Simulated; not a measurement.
Cost and result up the ladder for mer-MnBr3(py)3 (C15H15Br3MnN3) (37 atoms). The state is a quintet with charge 0. Geometry: r2SCAN-D4/def2-SVP.

```xyz
37

Br    2.135   -1.564   -0.295
Br   -0.957    2.149   -1.257
Br    2.043    1.008   -2.687
C    -1.087    0.603    1.680
C    -1.888    0.244    2.762
C    -2.230   -1.099    2.932
C    -1.746   -2.034    2.016
C    -0.930   -1.597    0.974
C     2.252    1.160    1.846
C     3.031    1.919    2.719
C     3.333    3.238    2.371
C     2.841    3.744    1.166
C     2.063    2.916    0.357
C    -1.985   -1.028   -2.198
C    -2.760   -1.786   -3.075
C    -2.114   -2.639   -3.973
C    -0.719   -2.700   -3.955
C    -0.023   -1.912   -3.038
Mn    0.648    0.321   -0.854
N    -0.613   -0.302    0.807
N     1.773    1.649    0.692
N    -0.645   -1.094   -2.175
H    -0.823    1.645    1.479
H    -2.240    1.015    3.451
H    -2.865   -1.412    3.766
H    -1.985   -3.097    2.104
H    -0.493   -2.294    0.253
H     2.014    0.112    2.057
H     3.399    1.476    3.648
H     3.947    3.860    3.029
H     3.056    4.767    0.849
H     1.651    3.263   -0.597
H    -2.442   -0.322   -1.496
H    -3.850   -1.698   -3.056
H    -2.690   -3.243   -4.680
H    -0.169   -3.347   -4.642
H     1.071   -1.923   -2.980
```

The program on 2 threads of AMD EPYC 7R13 on a shared host and a share (18 GiB) of an NVIDIA H100 80GB HBM3. Times are rough, and most runs start from the orbitals of an earlier one. No level here is sound enough to serve as a yardstick. Binding counts from free atoms at the same level (Br doublet, C triplet, Mn sextet, N quartet, H doublet; other spins of the atoms weren't run), without zero-point energy or a counterpoise term.

Single mean-field runs in def2-SVP, def2-TZVP are fitted with def2-universal-jkfit. No other spin state of charge 0 was run.

Run but left out: HF/STO-3G, MP2/def2-SVP (⟨S²⟩ 7.94 to 8.82, where a pure state has 6.00).

| level | functions | binding energy per atom (eV) | remarks |
| --- | --- | --- | --- |
| r2SCANh-D4/def2-TZVP | 837 | 4.68 | spin-contaminated (⟨S²⟩ 6.17) |
| PBE0-D4/def2-TZVP | 837 | 4.75 | spin-contaminated (⟨S²⟩ 6.19) |
| PBE-D4/def2-TZVP (with forces) | 837 | 4.89 | – |
| r2SCAN-D4/def2-TZVP | 837 | 4.73 | spin-contaminated (⟨S²⟩ 6.14) |
| PBE-D4/def2-SVP | 454 | 4.97 | – |
| PBE0-D4/def2-SVP | 454 | 4.83 | spin-contaminated (⟨S²⟩ 6.20) |

Problem. Estimate how long each takes.

Solution. PBE-D4/def2-SVP 6 s; PBE0-D4/def2-SVP 6.5 s; PBE0-D4/def2-TZVP 8.5 s; PBE-D4/def2-TZVP (with forces) 9.5 s; r2SCANh-D4/def2-TZVP 12 s; r2SCAN-D4/def2-TZVP 14 s. On shared hardware such times vary by a factor of up to 3.
